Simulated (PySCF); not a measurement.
PySCF was given this input:
```python
from pyscf import gto, scf, mcscf
import numpy

mol = gto.M(
    atom='''
C    -2.05663661   -0.38110534    1.75107080
C    -1.37805776    0.89156688    1.25287650
Si    0.28972204    0.57545352    0.43535702
N     1.42474577   -0.11678888    1.50093527
F     0.80082811    1.95757002   -0.23107130
Br    0.15787123   -0.81311968   -1.26841851
H    -1.43417258   -0.88753582    2.48549360
H    -2.23798397   -1.06958808    0.92812244
H    -3.01284398   -0.14738849    2.21493532
H    -1.24433946    1.58135505    2.08799039
H    -2.03738993    1.39522511    0.54263990
H     1.55908976    0.24197811    2.42937457
H     2.25353176   -0.57458332    1.16050453
''',
    basis='sto-3g',
    verbose=4,
)

mf = scf.RHF(mol)
mf.kernel()
mc = mcscf.CASSCF(mf, 8, 8)
mc.fix_spin_(ss=0.0)
mc.kernel()
occ = numpy.linalg.eigvalsh(mc.fcisolver.make_rdm1(mc.ci, mc.ncas, mc.nelecas))[::-1]
ss = mc.fcisolver.spin_square(mc.ci, mc.ncas, mc.nelecas)[0]
print('natural occupations', occ.round(4), ' <S^2>', round(ss, 4))
```

**Question.** Predict the number of basis functions from CASSCF(8,8)/STO-3G in PySCF.

**Answer.** 54

**Question.** Estimate the SCF-reference dipole moment that CASSCF(8,8)/STO-3G returns for this input.

**Answer.** 2.80 D

**Question.** Estimate the nuclear repulsion energy that CASSCF(8,8)/STO-3G returns for this input.

**Answer.** 546.0574 Eh

**Question.** What natural occupations of the active orbitals does CASSCF(8,8)/STO-3G give?

**Answer.** 1.99, 1.99, 1.98, 1.97, 0.03, 0.02, 0.02, 0.00

**Question.** Predict the SCF-reference HOMO energy from CASSCF(8,8)/STO-3G.

**Answer.** -8.38 eV

**Question.** Roughly what does it cost on one core?

**Answer.** about 15 core-seconds (a rough figure).
